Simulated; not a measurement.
Values are calculated unless marked as measured or tabulated.
Q: Isoelectronic series with 16 electrons, all held in the configuration [Ne] 3s2 3p4, which need not be the ground one along the series. Code: a radial shooting solver on a logarithmic mesh with Libxc functionals. Model: scalar-relativistic Kohn-Sham, r2SCAN, spin-polarised, spherical densities, finite nucleus; open shells are filled with parallel spins first (spin-orbit coupling, left out, can overturn this in heavy ions); meta-GGA in the generalised Kohn-Sham scheme; Fermi nuclear charge, rms radius of each element as measured or else 0.836 A^(1/3) + 0.57 fm. Total energies (hartree) and orbital eigenvalues (Ry):

ion,E (hartree),3p down,3p up,3s down,3s up
Sr22+,-2879.99319,-74.48430,-75.38103,-80.24197,-81.12336
Pd30+,-4384.22763,-129.0646,-130.2208,-137.6427,-138.7723
Xe38+,-6231.63010,-198.7668,-200.1844,-211.3376,-212.7210
Yb54+,-11044.4044,-385.3352,-387.2842,-412.2692,-414.1852
Pt62+,-14071.6367,-503.3588,-505.5797,-542.8831,-545.0807
Rn70+,-17570.4178,-638.8349,-641.3335,-696.8508,-699.3415
Pu78+,-21603.2051,-792.6408,-795.4246,-877.7905,-880.5852
No86+,-26258.0472,-965.7961,-968.8757,-1090.891,-1093.998
Ds94+,-31656.1565,-1159.488,-1162.878,-1343.529,-1346.949
Og102+,-37983.5600,-1375.080,-1378.806,-1647.036,-1650.751

Estimate the row of Sm46+.

A: E (hartree) -8442.7601; 3p down -284.0152; 3p up -285.6968; 3s down -302.3994; 3s up -304.0443.

Run times: 11 timed runs behind this took 0.09 to 0.1 s of wall time each (median 0.09 s), on one thread (processor not recorded).
